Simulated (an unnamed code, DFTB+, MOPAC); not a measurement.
System: C$_{3}$H$_{2}$O, charge 0, multiplicity 1. SMILES: O=C=C=C

Atoms: C1, C2, C3, O4, H5, H6. Bonds: C1-C2, C1-H5, C1-H6, C2-C3, C3-O4.

Bond lengths (Å) and angles (degrees) optimised at PM7 with MOPAC; SCC-DFTB with DFTB+; B3LYP/LANL2DZ with the unnamed code; B3LYP/6-31G* with the unnamed code, each started from the B3LYP-D3(BJ)/def2-TZVP structure (unnamed code) of the last column. A row stands for all coordinates that are equal there; 8 of 10 kinds are shown. 6-31G* holds six Cartesian d functions. No wavenumbers were computed at SCC-DFTB, B3LYP/LANL2DZ, so these may be saddle points.

```tsv
coordinate	PM7	SCC-DFTB	B3LYP/LANL2DZ	B3LYP/6-31G*	B3LYP-D3(BJ)/def2-TZVP
C1-C2	1.321	1.345	1.334	1.327	1.320
C1-H5	1.086	1.098	1.093	1.091	1.087
C1-H6	1.086	1.104	1.093	1.093	1.089
C2-C3	1.316	1.363	1.285	1.298	1.292
C3-O4	1.163	1.150	1.212	1.178	1.167
C1-C2-C3	180.0	126.5	180.0	150.0	149.7
C2-C3-O4	180.0	157.9	180.0	169.6	170.5
C2-C1-H5	122.7	120.7	122.0	121.5	121.5
```

Mean signed difference of all 5 bond lengths from B3LYP-D3(BJ)/def2-TZVP: PM7 0.004 Å, SCC-DFTB 0.021 Å, B3LYP/LANL2DZ 0.013 Å, B3LYP/6-31G* 0.007 Å.
